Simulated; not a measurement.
Cost and result up the ladder for RuCp(cyclohexadienyl) (C11H12Ru) (24 atoms). Charge 0, multiplicity 1. Geometry: PBE-D4/def2-SVP.

| atom | x (Å) | y (Å) | z (Å) |
| --- | --- | --- | --- |
| Ru1 | 0.229 | -0.119 | 0.109 |
| C2 | 1.946 | -1.240 | 0.908 |
| C3 | 1.537 | -1.820 | -0.348 |
| C4 | 0.185 | -2.306 | -0.194 |
| C5 | -0.240 | -2.018 | 1.143 |
| C6 | 0.843 | -1.356 | 1.829 |
| H7 | 2.934 | -0.820 | 1.134 |
| H8 | 2.155 | -1.917 | -1.249 |
| H9 | -0.413 | -2.809 | -0.964 |
| H10 | -1.222 | -2.256 | 1.570 |
| H11 | 0.836 | -1.032 | 2.877 |
| C12 | -1.993 | 1.169 | -0.974 |
| C13 | -0.733 | 0.692 | -1.675 |
| C14 | 0.505 | 1.371 | -1.428 |
| C15 | 0.695 | 1.992 | -0.144 |
| C16 | -0.338 | 1.830 | 0.845 |
| C17 | -1.528 | 1.127 | 0.472 |
| H18 | -2.804 | 0.430 | -1.125 |
| H19 | -2.380 | 2.163 | -1.318 |
| H20 | -0.814 | 0.099 | -2.600 |
| H21 | 1.346 | 1.323 | -2.136 |
| H22 | 1.648 | 2.478 | 0.111 |
| H23 | -0.144 | 2.136 | 1.885 |
| H24 | -2.249 | 0.883 | 1.270 |

The program on 2 threads of AMD EPYC 7R13 on a shared host and a share (18 GiB) of an NVIDIA H100 80GB HBM3. Times are rough, and most runs start from the orbitals of an earlier one. PBE0-D4/def2-TZVP serves as the yardstick here, not as an exact answer. Differences are given only for rows in sets of like size (and for xTB, whose basis is part of the method), since another set adds its own error. Binding counts from free atoms at the same level (Ru quintet, C triplet, H doublet; other spins of the atoms weren't run), without zero-point energy or a counterpoise term.

In the def2 sets Ru takes a core potential; there is no spin–orbit coupling. LC-ωPBE has ω = 0.4 bohr⁻¹. B3LYP takes the VWN-RPA correlation. Correlated methods freeze 11 core orbitals; core or outer-core shells of Ru are correlated, in sets that lack core-valence functions. The rows differ in basis, and correlated rows in double-zeta sets carry the largest basis error. Single mean-field runs in def2-TZVP are fitted with def2-universal-jkfit.

Correlated methods converge slowly with the basis, most of all in double-zeta sets.

```
                            level  functions  wall time  binding energy per atom (eV)  difference from PBE0-D4/def2-TZVP (eV)                         remarks
                 PBE-D4/def2-TZVP        453      5.5 s                          5.03                                    0.12                               –
               B3LYP-D4/def2-TZVP        453        6 s                          4.80                                   -0.11                               –
                BLYP-D4/def2-TZVP        453      6.5 s                          4.82                                   -0.09                               –
                  PBE-D4/def2-SVP        245      6.5 s                          5.09                                       –                               –
                LC-ωPBE/def2-TZVP        453      7.5 s                          4.85                                   -0.06                               –
  PBE0-D4/def2-TZVP (with forces)        453        8 s                          4.91                                    0.00                               –
                 PBE0-D4/def2-SVP        245        8 s                          4.97                                       –                               –
r2SCAN-D4/def2-TZVP (with forces)        453      8.5 s                          4.88                                   -0.03                               –
                    MP2/def2-TZVP        453        9 s                          4.91                                    0.00  test for broken spin undecided
                 CCSD(T)/def2-SVP        245       28 s                          4.69                                       –  test for broken spin undecided
```
